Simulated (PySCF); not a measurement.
Electron correlation in Sg⁹²⁺ (seaborgium, charge +92)

[Ne] 3s2 3p2, high-spin 3P determinant. Calculation: PySCF 2.14, in an even-tempered Gaussian basis (16 s from 38 bohr⁻², ratio 2.5; 10 p from 49 bohr⁻², ratio 2.5; 4 d from 180 bohr⁻², ratio 2.7; 4 f from 280 bohr⁻², ratio 2.7); the non-relativistic Hamiltonian (point nucleus). Frozen: 1s2; 12 electrons correlated; the 17 highest virtual orbitals of each spin left out.

MP2 pair energies summed by pair of shells (mhartree):

```json
{"pair": "2p-2p", "energy": "-198.14", "share (%)": "35.7"}
{"pair": "3s-3p", "energy": "-89.98", "share (%)": "16.2"}
{"pair": "3s-3s", "energy": "-82.49", "share (%)": "14.9"}
{"pair": "2s-2p", "energy": "-55.87", "share (%)": "10.1"}
{"pair": "2p-3p", "energy": "-47.38", "share (%)": "8.5"}
{"pair": "2p-3s", "energy": "-43.46", "share (%)": "7.8"}
{"pair": "2s-2s", "energy": "-10.61", "share (%)": "1.9"}
{"pair": "2s-3p", "energy": "-9.44", "share (%)": "1.7"}
{"pair": "3p-3p", "energy": "-9.31", "share (%)": "1.7"}
{"pair": "2s-3s", "energy": "-8.32", "share (%)": "1.5"}
```

Total MP2 correlation energy: -555.01 mhartree.

At this charge a non-relativistic calculation is a model, useful for the Z dependence of the correlation energy.

Spin-orbit coupling is strong in this species, so the high-spin LS determinant is a model state.
